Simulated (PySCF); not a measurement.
Cl2GaH3O, neutral, multiplicity 1. Atoms are numbered in the order given.

```xyz
7

Ga     0.5888    -0.0457     0.0000
H      2.1088    -0.3502     0.0000
Cl    -0.4339     0.6066    -1.8294
Cl    -0.4339     0.6066     1.8294
O     -0.4442    -1.8982     0.0000
H     -1.0279    -1.8364     0.7778
H     -1.0279    -1.8364    -0.7778
```

The structure is a stationary point at B3LYP-D3(BJ)/def2-SVP. The structure was generated by enumeration; whether it is a known compound was not checked.

Level of theory: KT2/pcSseg-1 run with PySCF.

GIAO shieldings, no solvent; atoms alike by connectivity are averaged. δ = σ(ref) − σ: ¹H against TMS (σ = 31.47 ppm); ³⁵Cl against HCl (σ = 945.4 ppm); ¹⁷O against H2O (σ = 330.4 ppm), references at their B3LYP-D3(BJ)/def2-TZVP geometries, non-relativistic (without spin–orbit terms, shifts of atoms bonded to Cl or Br come out too high).

```tsv
atoms	nucleus	count	δ (ppm)
H2	¹H	1	5.91
H6, H7	¹H	2	3.19
Cl3, Cl4	³⁵Cl	2	___
O5	¹⁷O	1	___
```

Problem. Some entries are withheld; supply them. (Estimate from the structure and the level; the computed values follow.)

Solution. 
- Cl3, Cl4, δ (ppm): 81.0
- O5, δ (ppm): 81.8
